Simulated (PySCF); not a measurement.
# Ionisation energy along the 12-electron series

Calculated with PySCF 2.14 and a two-component X2C-1e Hamiltonian (Gaussian nucleus, no Breit or QED terms), each ion in its own even-tempered basis scaled to its charge; GMP2 freezes 1s2 and drops the highest virtual spinors. Values in eV. NIST values: (m) measured, (s) semi-empirical, (t) theoretical.

| ion | configuration | GHF (spin-free) | GMP2 (spin-free) | GHF (screened spin-orbit) | GMP2 (screened spin-orbit) | NIST |
| --- | --- | --- | --- | --- | --- | --- |
| Es(87+) | [Ne] 3s2 | 14482.5 | 14485.5 | 14478.2 | 14482.3 | 14460 ± 250 (t) |
| Fm(88+) | [Ne] 3s2 | 14866.1 | 14869.0 | 14861.4 | 14865.5 | 14800 ± 300 (t) |
| Md(89+) | [Ne] 3s2 | 15257.8 | 15260.7 | 15252.7 | 15256.9 | 15200 ± 300 (t) |

Between Z = 99 and Z = 101 the GMP2 (screened spin-orbit) value grows as Z to the power 2.61.
